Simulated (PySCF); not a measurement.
Ions at one geometry of La(CN)3

PySCF 2.14.0, RKS PBE0, La def2-SVP with ECP46, C def2-SVP, N def2-SVP; non-relativistic Hamiltonian with scalar-relativistic core potentials where named; density fitting; no spin-orbit coupling; singlets restricted, open shells unrestricted. The geometry is relaxed for charge 0, singlet, vacuum:

```xyz
7

La    0.0000    0.0000   -0.3508
C     2.4227    0.0000    0.1869
N     3.5812    0.0000    0.3292
C    -1.2114    2.0982    0.1869
N    -1.7906    3.1014    0.3292
C    -1.2114   -2.0982    0.1869
N    -1.7906   -3.1014    0.3292
```

Energies count from the relaxed state; an electron taken off or put on is at rest in vacuum. Charges and spins are Mulliken's.

```json
{"state": "charge 0, singlet, vacuum", "energy (eV)": "0.00", "spin squared": "0.00", "charge on La1 (e)": "1.41", "spin on La1 (e)": "0.00", "dipole about the centre of mass (D)": "4.88"}
{"state": "charge +1, doublet, vacuum", "energy (eV)": "11.31", "spin squared": "0.76", "charge on La1 (e)": "1.63", "spin on La1 (e)": "0.00", "dipole about the centre of mass (D)": "3.48"}
```

What does the state charge -1, doublet, vacuum give?

energy (eV) -2.17, spin squared 0.75, charge on La1 (e) 0.64, spin on La1 (e) 1.02, dipole about the centre of mass (D) 1.93.

With an electron taken off (doublet) the charges change, summed by element, by La +0.22 e, C +0.32 e, N +0.46 e. The vertical ionisation energy is 11.31 eV, against −ε(HOMO) = 9.58 eV of the relaxed state. The level lies 1.7 eV too high, as is usual for semilocal functionals and global hybrids, which keep a self-interaction error.

With an electron put on (doublet) the charges change, summed by element, by La -0.77 e, C +0.06 e, N -0.29 e. The vertical electron affinity is 2.17 eV, against −ε(LUMO) = 3.63 eV of the relaxed state. The basis has no diffuse functions, which an added electron needs.

Open shells may have lower solutions than those found.

Run times: 4 timed runs behind this (inputs of 7 atoms) took 14 s to 3.7 min of wall time each, on 2 threads of Intel Xeon at 2.5 GHz (Skylake/Cascade Lake). The hosts were shared with other jobs, which can slow a run.
